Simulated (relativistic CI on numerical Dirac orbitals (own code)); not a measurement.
Radial Dirac CI calculation of Eu²⁺: levels, rates and radial parameters.

Command:

```sh
python run_levels.py task.json out
```

Input:

```
atom Eu  Z=63  charge=2  electrons=61
nucleus A=153  rms_radius_fm=5.1115
hamiltonian dirac-coulomb  breit=on  qed=on  c_scale=1
orbitals kli  potential=per-configuration
slater_scale 0.85
correlation p86
mixing on
configurations
  [Xe] 4f7
  [Xe] 4f6 5d
  [Xe] 4f6 6s
  [Xe] 4f5 5d2
  [Xe] 4f6 6p
  [Xe] 4f5 5d 6s
  [Xe] 4f5 6s2
  [Xe] 4f6 7s
  [Xe] 4f6 6d
  [Xe] 4f6 5g
  [Xe] 4f5 6s 6p
  [Xe] 4f6 8s
end
```

Hardware: one thread of Neoverse-V1, on a shared host. Rates were computed among at most 60 levels.

Q: How large is the problem, and how long does it take?

A: 27806 determinants at the lowest M give 27806 levels; 136 SCF iterations in all; about 220 s of CPU and 2.1 GiB at the peak.
